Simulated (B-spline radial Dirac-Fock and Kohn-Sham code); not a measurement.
Photoemission from Cm at 1000 eV, detector at θ = 60°, φ = 180°

System: atomic curium, configuration [Rn] 5f7 6d1 7s2. Method: Dirac-Hartree-Slater photoionisation with a Latter tail; cross sections with all multipoles, angular parameters from the dipole term and its interference with E2. Computed with an atomic code on a B-spline grid. Thresholds are tabulated edges, those marked * orbital energies of the model. For linearly polarised light dσ/dΩ = σ/(4π) [1 + β P₂(cos θ) + (δ + γ cos²θ) sin θ cos φ], with θ from the polarisation vector and φ the angle between the beam and the projection of the electron momentum on the plane normal to the polarisation. The dipole factor is 1 + βP₂ and the non-dipole term is the rest of the bracket. Open shells are filled statistically over j.

| subshell | threshold (eV) | σ (kb) | β | γ | δ | dipole factor | non-dipole term | dσ/dΩ (kb/sr) |
| --- | --- | --- | --- | --- | --- | --- | --- | --- |
| 4d3/2 | 916.0 | 205 | -0.26 | 0.05 | -0.060 | 1.032 | +0.040 | 17.5 |
| 4d5/2 | 862.0 | 350 | -0.19 | -0.13 | 0.119 | 1.024 | -0.075 | 26.4 |
| 4f5/2 | 484.0 | 898 | 0.56 | -0.06 | 0.012 | 0.929 | +0.002 | 66.5 |
| 4f7/2 | 470.0 | 1170 | 0.61 | -0.06 | 0.014 | 0.924 | +0.001 | 86.0 |
| 5s | 383.0 | 18.1 | 1.32 | 0.63 | 0.006 | 0.834 | -0.141 | 1.00 |
| 5p1/2 | 313.0 | 13.4 | 0.70 | 0.49 | 0.036 | 0.913 | -0.138 | 0.827 |
| 5p3/2 | 229.0 | 60.2 | 0.91 | 0.32 | 0.029 | 0.887 | -0.095 | 3.79 |
| 5d3/2 | 124.0 | 61.9 | 0.62 | 0.23 | 0.026 | 0.922 | -0.072 | 4.19 |
| 5d5/2 | 110.0 | 96.0 | 1.01 | 0.22 | 0.015 | 0.874 | -0.061 | 6.21 |
| 5f5/2 | 12.74* | 39.5 | 0.91 | -0.02 | 0.017 | 0.887 | -0.010 | 2.75 |
| 5f7/2 | 11.16* | 50.1 | 0.94 | -0.02 | 0.019 | 0.882 | -0.011 | 3.47 |
| 6s | 60.11* | 4.47 | 1.43 | 0.61 | 0.003 | 0.821 | -0.134 | 0.244 |
| 6p1/2 | 39.05* | 2.92 | 0.97 | 0.59 | 0.006 | 0.879 | -0.133 | 0.173 |
| 6p3/2 | 26.36* | 10.5 | 1.04 | 0.34 | 0.013 | 0.869 | -0.085 | 0.658 |
| 6d3/2 | 4.19* | 0.423 | 0.73 | 0.22 | 0.013 | 0.908 | -0.058 | 0.0287 |
| 6d5/2 | 3.50* | 0.562 | 1.10 | 0.20 | 0.007 | 0.863 | -0.049 | 0.0364 |
| 7s | 5.92* | 0.431 | 1.45 | 0.60 | 0.003 | 0.819 | -0.132 | 0.0236 |
